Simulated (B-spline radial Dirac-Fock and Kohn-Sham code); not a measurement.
Level of theory: Dirac-Fock densities; a B-spline atomic structure program.

Q: This computed X-ray form factor belongs to an atom or ion in its tabulated ground configuration. Which?

```tsv
sin θ/λ (Å⁻¹)	f₀
0.05	11.999
0.1	11.994
0.25	11.963
0.6	11.792
0.7	11.719
0.9	11.544
1.2	11.216
3	8.508
6	5.010
```

A: Ra⁷⁶⁺, with 12 electrons in [Ne] 3s2. f₀ tends to the number of electrons as s goes to zero, which the first rows give only roughly, and the rate of fall reflects the nuclear charge, 88.
